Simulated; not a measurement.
The numbers below are computed, except where a source is named.
Species: Pu XXIX. Configuration: [Kr] 4d10 4f14 5s2 5p4. Level of theory: non-relativistic Kohn-Sham, LDA (Slater exchange, Perdew-Wang correlation), spin-unpolarised, spherical densities, point nucleus; relativity is left out, which matters for an element this heavy (a radial shooting solver on a logarithmic mesh with Libxc functionals).

Normalised radial functions P(r) = r R(r), r in bohr:

r,5s
0.00186,0.1357
0.002131,0.1513
0.002461,0.1690
0.00282,0.1867
0.00323,0.2051
0.003731,0.2248
0.004274,0.2430
0.004897,0.2602
0.005656,0.2760
0.006479,0.2875
0.007423,0.2940
0.008573,0.2934
0.009822,0.2837
0.01125,0.2629
0.013,0.2264
0.01489,0.1764
0.01706,0.1104
0.0197,0.0232
0.02257,-0.0730
0.02586,-0.1777
0.02986,-0.2890
0.03421,-0.3825
0.0392,-0.4499
0.04527,-0.4751
0.05186,-0.4395
0.05942,-0.3362
0.06862,-0.1533
0.07862,0.0728
0.09007,0.3174
0.104,0.5417
0.1192,0.6603
0.1365,0.6365
0.1577,0.4289
0.1807,0.0816
0.207,-0.3390
0.239,-0.7366
0.2739,-0.9353
0.3138,-0.8683
0.3624,-0.4884
0.4151,0.0854
0.4756,0.7179
0.5493,1.2610
0.6293,1.5162
0.721,1.4791
0.8327,1.1904
0.954,0.8150
1.093,0.4684
1.262,0.2122
1.446,0.0811
1.657,0.0246
1.913,0.0052
2.192,0.0009
2.511,0.0001
2.9,0.0000
3.323,0.0000

5s: eigenvalue -906.39 eV, 4 radial nodes at r = 0.0204, 0.0754, 0.186, 0.408 bohr, <r> = 0.667 bohr, 90 % of the charge inside 0.927 bohr.

Cost: the run behind this took 0.11 s of wall time on one thread (processor not recorded).
